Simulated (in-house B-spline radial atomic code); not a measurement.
Ionisation energies along the 36-electron series, configuration [Ar] 3d10 4s2 4p6, as differences of self-consistent energies. NIST's values go from ground level to ground level; the uncertainty of those that are theory runs from under 0.1 % in few-electron ions to several per cent in heavy many-electron ones. Computed with a B-spline radial code for spherical atoms: non-relativistic Hartree-Fock, average of the configuration, point nuclei.

For ions that NIST doesn't list, the configuration is carried over from the isoelectronic series.

This level leaves out relativity, spin-orbit splitting included, which matters for heavy ions.

```json
{"ion": "Mt73+", "configuration after": "[Ar] 3d10 4s2 4p5", "ionisation energy (eV)": "5664.3", "IE/(q+1)² (eV)": "1.0344", "-ε less Coulomb ΔSCF (eV)": "0.64704", "tabulated value (eV)": "5840", "tabulated kind": "tabulated theory", "computed minus tabulated (eV)": "-176"}
{"ion": "Ds74+", "configuration after": "[Ar] 3d10 4s2 4p5", "ionisation energy (eV)": "5805.1", "IE/(q+1)² (eV)": "1.032", "-ε less Coulomb ΔSCF (eV)": "0.64738", "tabulated value (eV)": "5990", "tabulated kind": "tabulated theory", "computed minus tabulated (eV)": "-185"}
{"ion": "Rg75+", "configuration after": "[Ar] 3d10 4s2 4p5", "ionisation energy (eV)": "5947.6", "IE/(q+1)² (eV)": "1.0297", "-ε less Coulomb ΔSCF (eV)": "0.64772", "tabulated value (eV)": "-", "tabulated kind": "-", "computed minus tabulated (eV)": "-"}
{"ion": "Cn76+", "configuration after": "[Ar] 3d10 4s2 4p5", "ionisation energy (eV)": "6091.8", "IE/(q+1)² (eV)": "1.0275", "-ε less Coulomb ΔSCF (eV)": "0.64805", "tabulated value (eV)": "-", "tabulated kind": "-", "computed minus tabulated (eV)": "-"}
{"ion": "Fl78+", "configuration after": "[Ar] 3d10 4s2 4p5", "ionisation energy (eV)": "6385.2", "IE/(q+1)² (eV)": "1.0231", "-ε less Coulomb ΔSCF (eV)": "0.6487", "tabulated value (eV)": "-", "tabulated kind": "-", "computed minus tabulated (eV)": "-"}
{"ion": "Mc79+", "configuration after": "[Ar] 3d10 4s2 4p5", "ionisation energy (eV)": "6534.5", "IE/(q+1)² (eV)": "1.021", "-ε less Coulomb ΔSCF (eV)": "0.64902", "tabulated value (eV)": "-", "tabulated kind": "-", "computed minus tabulated (eV)": "-"}
{"ion": "Lv80+", "configuration after": "[Ar] 3d10 4s2 4p5", "ionisation energy (eV)": "6685.5", "IE/(q+1)² (eV)": "1.019", "-ε less Coulomb ΔSCF (eV)": "0.64933", "tabulated value (eV)": "-", "tabulated kind": "-", "computed minus tabulated (eV)": "-"}
{"ion": "Ts81+", "configuration after": "[Ar] 3d10 4s2 4p5", "ionisation energy (eV)": "6838.2", "IE/(q+1)² (eV)": "1.017", "-ε less Coulomb ΔSCF (eV)": "0.64964", "tabulated value (eV)": "-", "tabulated kind": "-", "computed minus tabulated (eV)": "-"}
{"ion": "Og82+", "configuration after": "[Ar] 3d10 4s2 4p5", "ionisation energy (eV)": "6992.6", "IE/(q+1)² (eV)": "1.015", "-ε less Coulomb ΔSCF (eV)": "0.64995", "tabulated value (eV)": "-", "tabulated kind": "-", "computed minus tabulated (eV)": "-"}
```

Run times: 18 timed runs behind this took 0.04 to 0.13 s of wall time each (median 0.06 s), on one thread (processor not recorded).
